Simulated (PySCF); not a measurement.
Atoms are numbered as in `[Br:1][SiH:2]([Br:3])[Br:4]`; H(Xn) means a hydrogen on atom n.

Geometry: PBE0-D3(BJ)/def2-SVP; GIAO shifts from PySCF, gas phase, non-relativistic, averaged over equivalent atoms.

At PBE0/pcSseg-1 (152 basis functions, 14 s wall time on 1 thread of an Arm Neoverse V1, shared host):
```json
{"atoms": "Br1/Br3/Br4", "δ (ppm)": "295.2"}
{"atoms": "Si2", "δ (ppm)": "45.3"}
{"atoms": "H(Si2)", "δ (ppm)": "6.93"}
```

δ = σ(ref) − σ, references computed at the same level: $^{79}$Br (2584.45 ppm) vs HBr; TMS for $^{29}$Si (351.99 ppm) and $^{1}$H (31.27 ppm).

Q: Predict the values at WP04/pcSseg-2 on the same geometry.

A: 
```csv
atoms,δ at WP04/pcSseg-2,change
Br1/Br3/Br4,238.1,-57.1
Si2,40.9,-4.4
H(Si2),6.34,-0.59
```

Scale: $^{79}$Br (σ = 2469.52 ppm) vs HBr; TMS for $^{29}$Si (σ = 328.00 ppm) and $^{1}$H (σ = 31.61 ppm) (reference shieldings calculated alike).

The largest change is at Br1/Br3/Br4 (bromine bonded to Si). Cost: 246 basis functions, 32 s wall time on 1 thread of an Arm Neoverse V1, shared host.

Relativistic effects, spin–orbit coupling among them, are left out; they matter for Br and for the light atoms bonded to it.
